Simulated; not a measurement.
Species: the berkelium ion Bk51+. Configuration: [Kr] 4d10 (the NIST ground configuration).

Calculated with a radial shooting solver on a logarithmic mesh with Libxc functionals: non-relativistic Kohn-Sham, PBE, spin-polarised, spherical densities, point nucleus; relativity is left out, which matters for an element this heavy.

Energy parts (eV):
| part | energy |
|---|---|
| total | -743262.16 |
| kinetic | 743186.35 |
| electron-nucleus | -1638360.54 |
| Hartree | 161985.42 |
| exchange-correlation | -10073.38 |

Orbitals (lengths in bohr, moments of r in powers of bohr; <r^-3> diverges for s and p1/2):
orbital  occ.  eigenvalue (eV)  <r^-3>
1s          2        -114614.9       -
2s          2        -22145.35       -
2p          6        -21540.18   33190
3s          2        -7466.294       -
3p          6        -7176.552    7787
3d         10        -6639.775    1417
4s          2        -3436.285       -
4p          6        -3300.946    2501
4d         10        -3056.366   439.6
5s          0        -1970.133       -
5p          0        -1903.424    1053

The highest occupied level is 4d at -3056.4 eV. Virial ratio -V/T = 2.00010. The density falls to 0.001 e/bohr^3 at r = 0.86 bohr.

Timing: the run behind this needed 0.17 s (wall time) on one thread (processor not recorded).
